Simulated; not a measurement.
**Cost against result**

Saddle point of CH6BNS, closed shell (CH₆BNS ([CH3][B]([NH2])[SH]) → CH₃BS ([CH3][B][S]) + NH₃ (still joined by a long B–N bond); bonds formed: N2–H4; bonds broken: S3–H4; bonds weakened to dative contacts: B1–N2), PBE0-D4/def2-TZVP structure:

```xyz
10
angstrom
B -0.3800 0.2025 -0.1847
N 0.8622 -0.0821 -1.0705
S -1.4953 0.9443 -1.3176
H -0.0429 0.4961 -1.8967
C -0.4417 -0.1554 1.3313
H 1.7074 0.4237 -0.8228
H 1.1010 -1.0611 -1.1967
H -0.2872 -1.2304 1.4823
H -1.3889 0.1199 1.7943
H 0.3656 0.3424 1.8812
```

Barriers are electronic and count from the start structure reached by relaxing down the imaginary mode.

Computed with an electronic-structure code (basis: as named in each row); correlated methods freeze the cores. B3LYP uses VWN-RPA correlation. Extrapolation: Hartree–Fock as exp(−7.88 √X), correlation as X^−2.97.

Times are rough, for one single point on 4 threads of a shared host (Intel Xeon).

The estimate by CCSD(T) at an estimated basis limit (MP2 extrapolated from triple and quadruple zeta, plus CCSD(T) − MP2 in triple zeta) is 43.97 kcal/mol.

```
      method       basis  time (s)  barrier (kcal/mol)  method less estimate
          HF      STO-3G   under 1               77.07                 33.09
      PBE-D4      STO-3G   under 1               42.34                 -1.63
       SPW92    def2-SVP   under 1               31.68                -12.30
    B3LYP-D4       6-31G         1               41.82                 -2.15
      PBE-D4    def2-SVP         1               35.39                 -8.59
     PBE0-D4    def2-SVP         2               39.67                 -4.30
       SPW92  def2-TZVPP         3               34.18                 -9.79
      PBE-D4  def2-TZVPP         3               37.36                 -6.61
     BLYP-D4  def2-TZVPP         3               40.94                 -3.04
    B3LYP-D4  def2-TZVPP         3               43.90                 -0.08
    BHLYP-D4  def2-TZVPP         4               48.74                  4.77
     wB97M-V    def2-SVP         4               42.23                 -1.74
     PBE0-D4  def2-TZVPP         4               41.30                 -2.68
CAM-B3LYP-D4  def2-TZVPP         5               45.72                  1.75
     CCSD(T)    def2-SVP         5               44.13                  0.16
  r2SCAN0-D4  def2-TZVPP         5               43.27                 -0.71
   r2SCAN-D4  def2-TZVPP         6               40.67                 -3.30
  RPA on PBE  def2-TZVPP         8               43.58                 -0.39
      B97M-V  def2-TZVPP         8               43.02                 -0.96
     wB97X-V  def2-TZVPP         8               45.44                  1.47
     wB97M-V  def2-TZVPP        10               44.32                  0.35
      B2PLYP  def2-TZVPP        10               43.87                 -0.11
    PBE-QIDH  def2-TZVPP        10               43.37                 -0.60
         MP2  def2-QZVPP        28               42.27                 -1.71
     CCSD(T)  def2-TZVPP        66               44.16                  0.19
```

All methods are single points on the PBE0-D4 structures.

No T1 diagnostic of these runs exceeds 0.016.

Labels in which every atom is bracketed show which atoms are joined, not bond orders.
